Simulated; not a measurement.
Computed with an electronic-structure code on PBE0-D4/def2-TZVP structures; ΔE is electronic, products minus reactants. CCSD(T)/CBS is the MP2 limit (def2-TZVPP, def2-QZVPP) plus CCSD(T) − MP2 in def2-TZVPP, frozen cores. DFT in def2-TZVPP. Each species was taken in one conformer, which may not be the lowest.

Consider the redistribution: `C=C[Si@@H](O)[Si@@H](O)F` + `CO[SiH](O)Cl` → `CO[SiH](O)F` + `C=C[Si@H](O)[Si@@H](O)Cl`.

`C=C[Si@@H](O)[Si@@H](O)F`:

Z-matrix (Å, degrees):
```
Si
C 1 1.850
Si 1 2.351 2 110.3
O 1 1.654 2 106.5 3 -119.3
H 1 1.493 2 110.3 3 119.4
C 2 1.331 1 122.9 3 112.4
H 2 1.089 1 118.3 3 -66.7
O 3 1.639 1 107.4 2 71.6
F 3 1.610 1 108.7 2 -169.2
H 3 1.490 1 115.9 2 -52.0
H 4 0.958 1 117.5 2 173.2
H 6 1.086 2 121.4 1 1.0
H 6 1.086 2 122.0 1 -179.5
H 8 0.959 3 118.9 1 -167.3
```

`CO[SiH](O)Cl`:

```xyz
10

C    -1.594    0.259    0.304
O    -0.231    0.170    0.660
Si    1.029    0.072   -0.357
O     2.376   -0.235    0.491
Cl    0.640   -1.426   -1.715
H    -1.892   -0.581   -0.330
H    -2.183    0.237    1.221
H    -1.805    1.194   -0.225
H     1.268    1.311   -1.116
H     2.390   -1.001    1.067
```

`CO[SiH](O)F`:

```xyz
10

C    -1.493   -0.040   -0.632
O    -0.280    0.571   -0.245
Si    0.889   -0.131    0.635
O     2.194    0.827    0.630
F     1.209   -1.552   -0.016
H    -2.117   -0.267    0.238
H    -1.314   -0.964   -1.190
H    -2.034    0.658   -1.273
H     0.514   -0.380    2.035
H     2.430    1.277   -0.183
```

`C=C[Si@H](O)[Si@@H](O)Cl`:

Cartesian coordinates in Å:
```
C -1.916 1.371 -0.435
C -1.854 0.308 0.363
Si -0.397 -0.831 0.453
O -0.108 -1.118 2.056
Si 1.499 0.128 -0.549
O 2.752 -0.845 -0.113
Cl 1.283 0.152 -2.611
H -2.797 2.004 -0.485
H -1.093 1.659 -1.085
H -2.719 0.079 0.985
H -0.679 -2.115 -0.256
H 0.598 -1.733 2.264
H 1.793 1.543 -0.195
H 3.637 -0.603 -0.391
```

```tsv
species	PBE energy (Eh)
`C=C[Si@@H](O)[Si@@H](O)F`	-909.34297
`CO[SiH](O)Cl`	-940.94997
`CO[SiH](O)F`	-580.73285
`C=C[Si@H](O)[Si@@H](O)Cl`	-1269.56234
```

(1) Work out ΔE.

Largest T1 diagnostic among the species: 0.012.

Results:

(1) ΔE = (-580.73285) + (-1269.56234) − (-909.34297) − (-940.94997) = -0.00225 Eh = -5.9 kJ/mol. CCSD(T)/CBS gives -10.0 kJ/mol.

Wall times of runs on species here (10 to 14 atoms): PBE0-D4/def2-TZVPP single point (4 runs), 1.9 to 4.4 s each on 2 to 4 threads, plus one NVIDIA H100 GPU for 2 of the runs; MP2/def2-QZVPP single point (4 runs), 3.5 to 16 s each on 2 to 4 threads, plus one NVIDIA H100 GPU for 3 of the runs; CCSD(T)/def2-TZVPP single point (4 runs), 3.9 s to 2.1 min each on 2 to 4 threads, plus one NVIDIA H100 GPU for 3 of the runs; PBE0-D4/def2-TZVP relaxation (4 runs), 37 to 58 s each on 2 to 4 threads, plus one NVIDIA H100 GPU for 3 of the runs; PBE0-D4/def2-TZVP vibrational analysis, 1.8 min on 4 threads. The processor was AMD EPYC 7R13 (where recorded). Some hosts and some GPUs were shared, and the program was a development build.
